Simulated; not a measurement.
Cartesian coordinates in Å:
```
C -0.5407 -1.1465 -1.4133
C -0.6497 0.1116 -1.0039
Ge 0.5074 0.8257 0.3583
O 1.6442 -0.5020 0.6970
S -0.6000 1.3758 2.2083
H -1.1979 -1.5563 -2.1752
H 0.2122 -1.8125 -1.0040
H -1.4115 0.7620 -1.4253
H 1.2636 2.1103 -0.0247
H 2.0721 -0.3971 1.5499
H -1.2995 0.2290 2.2330
```

Total charge 0; spin multiplicity 1.

Task: List the PBE/def2-TZVPP orbital energies in eV (the Gaussian-basis code of the program). (Best estimate.)

Result: the program gave: Occupied: -10805.03, -2395.71, -1338.31, -1191.75, -1191.73, -1191.72, -510.13, -269.32, -269.29, -208.67, -162.98, -154.81, -154.73, -154.58, -114.47, -114.41, -114.36, -30.39, -30.27, -30.22, -30.18, -30.18, -24.41, -19.17, -18.03, -14.65, -13.37, -11.56, -11.13, -10.23, -9.58, -8.93, -8.28, -7.55, -7.16, -6.91, -6.20. Lowest empty: -1.66, -0.47, -0.35, 0.03, 1.05, 1.40, 1.47, 1.67.
